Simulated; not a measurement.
Relaxation of C2H9B2NO (15 atoms, charge 0, multiplicity 1), to a largest force component of 0.015 eV/Å in at most 40 steps.

Theory: RKS LDA/def2-SVP.

```xyz
15
Properties=species:S:1:pos:R:3:forces:R:3
C -1.855 -1.495 0.578 -0.03 3.12 -0.01
B -0.344 -1.511 0.844 -0.44 0.48 -0.37
C 0.616 -0.467 0.147 1.60 -0.65 2.33
O 0.381 0.841 0.583 0.19 1.88 -1.11
B 1.210 1.786 -0.089 -3.22 -0.12 -1.78
N 0.815 2.452 -1.396 -0.12 -2.91 1.80
H -2.415 -1.288 1.527 0.05 -0.51 -0.09
H -2.194 -2.391 0.108 -0.65 -1.46 -0.41
H -2.136 -0.601 -0.087 0.20 -0.87 0.42
H 0.093 -2.344 1.582 0.39 -0.54 0.32
H 1.675 -0.735 0.493 -0.45 0.02 -0.67
H 0.557 -0.574 -0.927 -0.06 -0.20 -1.46
H 2.177 2.119 0.432 1.88 0.44 0.75
H -0.124 2.035 -1.671 0.98 0.50 0.06
H 1.524 2.121 -2.095 -0.35 0.83 0.23
```

**Question.** Where does it end, and by what steps?

**Answer.** It converged. The force dipped under the threshold on the way, but the program's further checks kept it going. After 37 steps the energy has fallen by 1.863 eV; H15 moved furthest, 1.51 Å.

| step | energy less start (eV) | largest force component (eV/Å) | accepted |
| --- | --- | --- | --- |
| 0 | 0.0000 | 3.216 | yes |
| 2 | -0.9089 | 2.101 | yes |
| 4 | -1.3535 | 0.844 | yes |
| 6 | -1.6524 | 0.692 | yes |
| 8 | -1.8110 | 0.220 | yes |
| 10 | -1.8526 | 0.190 | yes |
| 12 | -1.8508 | 0.352 | no |
| 14 | -1.8568 | 0.122 | yes |
| 16 | -1.8583 | 0.040 | yes |
| 18 | -1.8589 | 0.125 | no |
| 20 | -1.8593 | 0.021 | yes |
| 22 | -1.8595 | 0.087 | no |
| 24 | -1.8601 | 0.022 | yes |
| 26 | -1.8604 | 0.055 | yes |
| 28 | -1.8606 | 0.101 | no |
| 30 | -1.8614 | 0.037 | yes |
| 32 | -1.8620 | 0.049 | yes |
| 34 | -1.8622 | 0.026 | yes |
| 36 | -1.8626 | 0.027 | yes |
| 37 | -1.8626 | 0.009 | yes |

```xyz
15
Properties=species:S:1:pos:R:3
C -1.818 -1.164 0.741
B -0.339 -1.561 0.926
C 0.818 -0.832 0.197
O 0.452 0.222 -0.644
B 1.030 1.449 -0.562
N 0.647 2.452 -1.457
H -2.461 -1.329 1.630
H -2.197 -1.884 -0.029
H -1.954 -0.148 0.315
H -0.015 -2.516 1.625
H 1.554 -0.498 0.981
H 1.397 -1.607 -0.374
H 1.880 1.678 0.295
H -0.056 2.293 -2.183
H 1.040 3.392 -1.432
```

Time of the run: 120 s on 2 threads of Arm Neoverse N1 (shared host), peak memory 0.16 GiB.
